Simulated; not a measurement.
**Nudged elastic band run: C4H8FNS**

Input:

```yaml
crystal:
  periodic: [false, false, false]
  atoms:
    - { symbol: C, position_ang: [0.269997, -2.479675, 0.350906] }
    - { symbol: S, position_ang: [0.239196, -0.837759, 1.122886] }
    - { symbol: C, position_ang: [0.170148, 0.190136, -0.325871] }
    - { symbol: "N", position_ang: [0.539098, -0.436, -1.581206] }
    - { symbol: C, position_ang: [-0.288361, 1.458555, -0.2692] }
    - { symbol: C, position_ang: [-0.840782, 2.103198, 0.996492] }
    - { symbol: F, position_ang: [0.134553, 2.845925, 1.697028] }
    - { symbol: H, position_ang: [-0.425041, -2.53455, -0.496213] }
    - { symbol: H, position_ang: [1.27215, -2.760458, -0.002498] }
    - { symbol: H, position_ang: [-0.03656, -3.208076, 1.112043] }
    - { symbol: H, position_ang: [0.627931, 0.319955, -2.30311] }
    - { symbol: H, position_ang: [1.491755, -0.870357, -1.495984] }
    - { symbol: H, position_ang: [-0.244133, 2.077833, -1.168965] }
    - { symbol: H, position_ang: [-1.242922, 1.304016, 1.662835] }
    - { symbol: H, position_ang: [-1.68883, 2.776757, 0.730161] }
basis:
  gaussian: { orbitals: STO-3G }
hamiltonian:
  xc: pbe0
  dispersion: d4
neb:
  order_check: false
  images: 9
  f_tol: 0.05
  max_iterations: 31
  final_atoms:
    - { symbol: C, position_ang: [0.66374741, -3.53563769, 0.22946361] }
    - { symbol: S, position_ang: [2.0345746, -2.74456707, -0.04117601] }
    - { symbol: C, position_ang: [-0.07557093, 0.44939537, -0.23997121] }
    - { symbol: "N", position_ang: [0.5202247, -0.32165294, -1.27248453] }
    - { symbol: C, position_ang: [-0.26952476, 1.7796484, -0.24162724] }
    - { symbol: C, position_ang: [-1.05596889, 2.49422107, 0.85143767] }
    - { symbol: F, position_ang: [-2.32556474, 2.9216262, 0.40823344] }
    - { symbol: H, position_ang: [-0.45908584, -0.15986668, 0.59096268] }
    - { symbol: H, position_ang: [-0.33073414, -3.14523301, -0.0497131] }
    - { symbol: H, position_ang: [0.61978919, -4.52706473, 0.71242087] }
    - { symbol: H, position_ang: [1.10178678, 0.28038644, -1.89704388] }
    - { symbol: H, position_ang: [1.10994725, -1.12153382, -0.88866727] }
    - { symbol: H, position_ang: [0.10637287, 2.39065531, -1.06650574] }
    - { symbol: H, position_ang: [-0.48485975, 3.38312306, 1.21365907] }
    - { symbol: H, position_ang: [-1.17693475, 1.8060001, 1.72031565] }
  initial_path:
    images:
      - { positions_ang: [[0.269997, -2.479675, 0.350906], [0.239196, -0.837759, 1.122886], [0.170148, 0.190136, -0.325871], [0.539098, -0.436, -1.581206], [-0.288361, 1.458555, -0.2692], [-0.840782, 2.103198, 0.996492], [0.134553, 2.845925, 1.697028], [-0.425041, -2.53455, -0.496213], [1.27215, -2.760458, -0.002498], [-0.03656, -3.208076, 1.112043], [0.627931, 0.319955, -2.30311], [1.491755, -0.870357, -1.495984], [-0.244133, 2.077833, -1.168965], [-1.242922, 1.304016, 1.662835], [-1.68883, 2.776757, 0.730161]] }
      - { positions_ang: [[0.17448376, -2.48574985, 0.36244019], [0.30872383, -0.86698392, 1.09728929], [0.20320216, 0.16559775, -0.34074892], [0.61645405, -0.41056212, -1.59045709], [-0.28137865, 1.41482247, -0.26657279], [-0.83419185, 2.05763389, 0.99829212], [-0.02722691, 2.92048298, 1.54355345], [-0.34631502, -2.26963919, -0.40173392], [1.07223324, -2.78238314, -0.08668882], [-0.0827932, -3.20884409, 1.1329116], [0.71003534, 0.35023069, -2.28483753], [1.5307949, -0.87796579, -1.49569741], [-0.28367915, 2.04282894, -1.16120242], [-1.05640188, 1.35657072, 1.71704271], [-1.72574161, 2.54346063, 0.80571354]] }
      - { positions_ang: [[0.07897053, -2.49182469, 0.37397437], [0.37825166, -0.89620884, 1.07169259], [0.23625632, 0.1410595, -0.35562684], [0.69381009, -0.38512423, -1.59970818], [-0.27439631, 1.37108994, -0.26394559], [-0.8276017, 2.01206979, 1.00009224], [-0.18900682, 2.99504097, 1.39007889], [-0.26758905, -2.00472838, -0.30725483], [0.87231647, -2.80430827, -0.17087963], [-0.1290264, -3.20961218, 1.1537802], [0.79213967, 0.38050638, -2.26656506], [1.56983481, -0.88557458, -1.49541083], [-0.3232253, 2.00782488, -1.15343984], [-0.86988176, 1.40912544, 1.77125042], [-1.76265322, 2.31016427, 0.88126608]] }
      - { positions_ang: [[-0.01654271, -2.49789954, 0.38550856], [0.44777949, -0.92543376, 1.04609588], [0.26931048, 0.11652125, -0.37050477], [0.77116614, -0.35968635, -1.60895927], [-0.26741396, 1.32735742, -0.26131838], [-0.82101156, 1.96650568, 1.00189236], [-0.35078673, 3.06959895, 1.23660434], [-0.18886307, -1.73981757, -0.21277575], [0.67239971, -2.82623341, -0.25507045], [-0.1752596, -3.21038026, 1.1746488], [0.87424401, 0.41078207, -2.2482926], [1.60887471, -0.89318336, -1.49512424], [-0.36277145, 1.97282082, -1.14567725], [-0.68336164, 1.46168017, 1.82545813], [-1.79956482, 2.0768679, 0.95681862]] }
      - { positions_ang: [[-0.11205595, -2.50397438, 0.39704275], [0.51730733, -0.95465869, 1.02049918], [0.30236465, 0.09198299, -0.38538269], [0.84852218, -0.33424846, -1.61821036], [-0.26043162, 1.28362489, -0.25869118], [-0.81442141, 1.92094157, 1.00369248], [-0.51256664, 3.14415694, 1.08312979], [-0.11013709, -1.47490676, -0.11829667], [0.47248294, -2.84815855, -0.33926126], [-0.2214928, -3.21114835, 1.19551741], [0.95634835, 0.44105777, -2.23002013], [1.64791461, -0.90079215, -1.49483765], [-0.4023176, 1.93781675, -1.13791467], [-0.49684152, 1.51423489, 1.87966584], [-1.83647643, 1.84357153, 1.03237117]] }
      - { positions_ang: [[-0.20756918, -2.51004923, 0.40857694], [0.58683516, -0.98388361, 0.99490247], [0.33541881, 0.06744474, -0.40026061], [0.92587823, -0.30881058, -1.62746145], [-0.25344927, 1.23989236, -0.25606397], [-0.80783126, 1.87537747, 1.0054926], [-0.67434655, 3.21871492, 0.92965523], [-0.03141112, -1.20999595, -0.02381758], [0.27256618, -2.87008368, -0.42345208], [-0.267726, -3.21191644, 1.21638601], [1.03845268, 0.47133346, -2.21174766], [1.68695452, -0.90840094, -1.49455106], [-0.44186375, 1.90281269, -1.13015209], [-0.3103214, 1.56678961, 1.93387355], [-1.87338804, 1.61027516, 1.10792371]] }
      - { positions_ang: [[-0.03330587, -2.71516692, 0.37275427], [0.87638305, -1.3360203, 0.78768677], [0.25322086, 0.14383487, -0.36820273], [0.84474752, -0.31137905, -1.55646607], [-0.25666437, 1.34784357, -0.25317663], [-0.85745878, 1.99914619, 0.97468161], [-1.00459018, 3.15929718, 0.82537088], [-0.11694606, -0.9999701, 0.09913847], [0.15190611, -2.92511355, -0.34870428], [-0.09022296, -3.4749461, 1.11559298], [1.0511195, 0.43314405, -2.1488069], [1.57155306, -0.95102751, -1.37337431], [-0.33221642, 2.00038122, -1.11742282], [-0.34522907, 1.9300563, 1.78983065], [-1.73409738, 1.64942015, 1.2304021]] }
      - { positions_ang: [[0.14095745, -2.92028461, 0.33693161], [1.16593094, -1.68815699, 0.58047108], [0.17102291, 0.22022499, -0.33614485], [0.76361681, -0.31394752, -1.48547068], [-0.25987947, 1.45579478, -0.25028928], [-0.90708631, 2.12291491, 0.94387063], [-1.33483382, 3.09987943, 0.72108652], [-0.20248101, -0.78994424, 0.22209452], [0.03124605, -2.98014341, -0.27395649], [0.08728008, -3.73797576, 1.01479995], [1.06378632, 0.39495465, -2.08586615], [1.45615161, -0.99365409, -1.25219755], [-0.2225691, 2.09794974, -1.10469355], [-0.38013674, 2.29332299, 1.64578776], [-1.59480673, 1.68856514, 1.35288048]] }
      - { positions_ang: [[0.31522077, -3.1254023, 0.30110894], [1.45547883, -2.04029369, 0.37325538], [0.08882497, 0.29661512, -0.30408697], [0.68248611, -0.316516, -1.4144753], [-0.26309456, 1.56374599, -0.24740193], [-0.95671384, 2.24668363, 0.91305964], [-1.66507746, 3.04046169, 0.61680216], [-0.28801595, -0.57991839, 0.34505058], [-0.08941402, -3.03517328, -0.19920869], [0.26478311, -4.00100542, 0.91400692], [1.07645314, 0.35676525, -2.02292539], [1.34075015, -1.03628067, -1.13102079], [-0.11292178, 2.19551826, -1.09196428], [-0.41504441, 2.65658968, 1.50174486], [-1.45551607, 1.72771013, 1.47535887]] }
      - { positions_ang: [[0.48948409, -3.33052, 0.26528627], [1.74502671, -2.39243038, 0.16603968], [0.00662702, 0.37300524, -0.27202909], [0.6013554, -0.31908447, -1.34347991], [-0.26630966, 1.67169719, -0.24451459], [-1.00634136, 2.37045235, 0.88224866], [-1.9953211, 2.98104394, 0.5125178], [-0.3735509, -0.36989254, 0.46800663], [-0.21007408, -3.09020314, -0.1244609], [0.44228615, -4.26403508, 0.81321389], [1.08911996, 0.31857584, -1.95998463], [1.2253487, -1.07890725, -1.00984403], [-0.00327445, 2.29308679, -1.07923501], [-0.44995208, 3.01985637, 1.35770196], [-1.31622541, 1.76685512, 1.59783726]] }
      - { positions_ang: [[0.66374741, -3.53563769, 0.22946361], [2.0345746, -2.74456707, -0.04117601], [-0.07557093, 0.44939537, -0.23997121], [0.5202247, -0.32165294, -1.27248453], [-0.26952476, 1.7796484, -0.24162724], [-1.05596889, 2.49422107, 0.85143767], [-2.32556474, 2.9216262, 0.40823344], [-0.45908584, -0.15986668, 0.59096268], [-0.33073414, -3.14523301, -0.0497131], [0.61978919, -4.52706473, 0.71242087], [1.10178678, 0.28038644, -1.89704388], [1.10994725, -1.12153382, -0.88866727], [0.10637287, 2.39065531, -1.06650574], [-0.48485975, 3.38312306, 1.21365907], [-1.17693475, 1.8060001, 1.72031565]] }
```

Launched with:

```bash
$ dft run input.yaml --threads 1 --pin off --max-ram 2048MiB --backend cpu --events-out ev --progress --plain --runs-dir out
```

Output, in part (warnings, iteration lines):

```
NEB end point (image 0): max|allowed force component| = 6.760e-3 eV/Å (the criterion of neb.relax_end_points is 1.000e-2)
NEB end point (image 10): max|allowed force component| = 1.758e-2 eV/Å (the criterion of neb.relax_end_points is 1.000e-2)
NEB iter   1: max|band force component| = 8.298e1 eV/Å  barrier→ = 26.6333 eV  barrier← = 24.4434 eV  Δτ_max = 0.1960 Å  (269 SCF iters)
NEB iter   2: max|band force component| = 3.257e1 eV/Å  barrier→ = 11.2422 eV  barrier← = 9.0523 eV  Δτ_max = 0.2000 Å  (296 SCF iters)
NEB iter   3: max|band force component| = 1.427e1 eV/Å  barrier→ = 6.0138 eV  barrier← = 3.8239 eV  Δτ_max = 0.1964 Å  (284 SCF iters)
NEB iter   4: max|band force component| = 6.895e0 eV/Å  barrier→ = 6.2537 eV  barrier← = 4.0638 eV  Δτ_max = 0.1988 Å  (273 SCF iters)
NEB iter   5: max|band force component| = 5.541e0 eV/Å  barrier→ = 7.0760 eV  barrier← = 4.8861 eV  Δτ_max = 0.2000 Å  (259 SCF iters)
NEB iter   6: max|band force component| = 9.029e0 eV/Å  barrier→ = 7.4740 eV  barrier← = 5.2841 eV  Δτ_max = 0.1028 Å  (260 SCF iters)
NEB iter   7: max|band force component| = 3.260e0 eV/Å  barrier→ = 7.6785 eV  barrier← = 5.4886 eV  Δτ_max = 0.1963 Å  (256 SCF iters)
NEB iter   8: max|band force component| = 1.521e1 eV/Å  barrier→ = 7.8969 eV  barrier← = 5.7070 eV  Δτ_max = 0.1026 Å  (268 SCF iters)
NEB iter   9: max|band force component| = 7.057e0 eV/Å  barrier→ = 7.1990 eV  barrier← = 5.0091 eV  Δτ_max = 0.1025 Å  (254 SCF iters)
NEB iter  10: max|band force component| = 3.129e0 eV/Å  barrier→ = 6.3334 eV  barrier← = 4.1436 eV  Δτ_max = 0.2000 Å  (263 SCF iters)
NEB iter  11: max|band force component| = 1.022e1 eV/Å  barrier→ = 6.5647 eV  barrier← = 4.3749 eV  Δτ_max = 0.1020 Å  (264 SCF iters)
NEB iter  12: max|band force component| = 5.069e0 eV/Å  barrier→ = 4.5600 eV  barrier← = 2.3701 eV  Δτ_max = 0.2000 Å  (251 SCF iters)
NEB iter  13: max|band force component| = 4.216e0 eV/Å  barrier→ = 4.1815 eV  barrier← = 1.9916 eV  Δτ_max = 0.1026 Å  (270 SCF iters)
NEB iter  14: max|band force component| = 3.947e0 eV/Å  barrier→ = 3.5265 eV  barrier← = 1.3367 eV  Δτ_max = 0.0508 Å  (256 SCF iters)
NEB iter  15: max|band force component| = 1.621e0 eV/Å  barrier→ = 3.3392 eV  barrier← = 1.1493 eV  Δτ_max = 0.1022 Å  (256 SCF iters)
NEB iter  16: max|band force component| = 1.966e0 eV/Å  barrier→ = 3.1588 eV  barrier← = 0.9689 eV  Δτ_max = 0.0510 Å  (253 SCF iters)
NEB iter  17: max|band force component| = 2.258e0 eV/Å  barrier→ = 3.0002 eV  barrier← = 0.8103 eV  Δτ_max = 0.0250 Å  (256 SCF iters)
NEB iter  18: max|band force component| = 7.318e-1 eV/Å  barrier→ = 2.9374 eV  barrier← = 0.7476 eV  Δτ_max = 0.0500 Å  (261 SCF iters)
NEB iter  19: max|band force component| = 1.673e0 eV/Å  barrier→ = 2.8763 eV  barrier← = 0.6864 eV  Δτ_max = 0.0252 Å  (256 SCF iters)
NEB iter  20: max|band force component| = 1.544e0 eV/Å  barrier→ = 2.8260 eV  barrier← = 0.6362 eV  Δτ_max = 0.0125 Å  (244 SCF iters)
NEB iter  21: max|band force component| = 7.320e-1 eV/Å  barrier→ = 2.8111 eV  barrier← = 0.6212 eV  Δτ_max = 0.0125 Å  (249 SCF iters)
NEB iter  22: max|band force component| = 4.652e-1 eV/Å  barrier→ = 2.8069 eV  barrier← = 0.6170 eV  CI = image 5  Δτ_max = 0.0125 Å  (240 SCF iters)
NEB iter  23: max|band force component| = 4.935e-1 eV/Å  barrier→ = 2.8093 eV  barrier← = 0.6194 eV  CI = image 5  Δτ_max = 0.0062 Å  (243 SCF iters)
NEB iter  24: max|band force component| = 5.022e-1 eV/Å  barrier→ = 2.8113 eV  barrier← = 0.6215 eV  CI = image 5  Δτ_max = 0.0031 Å  (224 SCF iters)
NEB iter  25: max|band force component| = 5.015e-1 eV/Å  barrier→ = 2.8098 eV  barrier← = 0.6200 eV  CI = image 5  Δτ_max = 0.0062 Å  (208 SCF iters)
NEB iter  26: max|band force component| = 4.926e-1 eV/Å  barrier→ = 2.8084 eV  barrier← = 0.6185 eV  CI = image 5  Δτ_max = 0.0125 Å  (215 SCF iters)
NEB iter  27: max|band force component| = 5.165e-1 eV/Å  barrier→ = 2.8180 eV  barrier← = 0.6281 eV  CI = image 5  Δτ_max = 0.0125 Å  (243 SCF iters)
NEB iter  28: max|band force component| = 7.890e-1 eV/Å  barrier→ = 2.8113 eV  barrier← = 0.6215 eV  CI = image 5  Δτ_max = 0.0062 Å  (220 SCF iters)
NEB iter  29: max|band force component| = 5.142e-1 eV/Å  barrier→ = 2.8109 eV  barrier← = 0.6210 eV  CI = image 5  Δτ_max = 0.0031 Å  (224 SCF iters)
NEB iter  30: max|band force component| = 5.133e-1 eV/Å  barrier→ = 2.8105 eV  barrier← = 0.6206 eV  CI = image 5  Δτ_max = 0.0062 Å  (209 SCF iters)
NEB iter  31: max|band force component| = 5.132e-1 eV/Å  barrier→ = 2.8104 eV  barrier← = 0.6205 eV  CI = image 5  Δτ_max = 0.0125 Å  (209 SCF iters)
Error: NEB band did not converge after 31 iterations: max|band force component| = 5.13e-1 eV/Å (threshold 5.0e-2); raise `neb.max_iterations` in a new run, which can start from the last band evaluated (`neb.initial_path`, with `crystal.atoms` and `neb.final_atoms` set to its first and last images), …
```

It did not converge within its limit. The band didn't meet its force threshold, so its energies are provisional: the largest band force was still 0.51 eV/Å, and over the last iterations the top stayed at 2.81 eV. The orbitals stay closed-shell, which can raise the energy where a bond breaks towards radicals; this wasn't checked here. Limits of this set-up: minimal basis.

Final band (atoms are numbered from 1 in the order of the input):

```
image  path coordinate (Å)  energy (kJ/mol)  C1–H8 (Å)  S2–C3 (Å)  C3–H8 (Å)
    0                 0.00              0.0       1.10       1.78       2.79
    1                 1.44              1.9       1.10       1.78       2.92
    2                 2.89              8.3       1.10       1.79       2.82
    3                 4.33             20.0       1.10       1.79       2.67
    4                 5.77            224.9       1.14       2.05       1.96
    5                 7.22            271.2       2.24       3.20       1.10
    6                 8.50            255.3       2.55       3.27       1.09
    7                 9.74            239.6       2.82       3.29       1.10
    8                10.97            224.2       3.17       3.41       1.10
    9                12.18            214.5       3.05       3.65       1.10
   10                13.38            211.3       3.58       3.83       1.10
```

The run took 16 min on 1 thread of Arm Neoverse V2, on a shared host, peak memory 0.13 GiB.
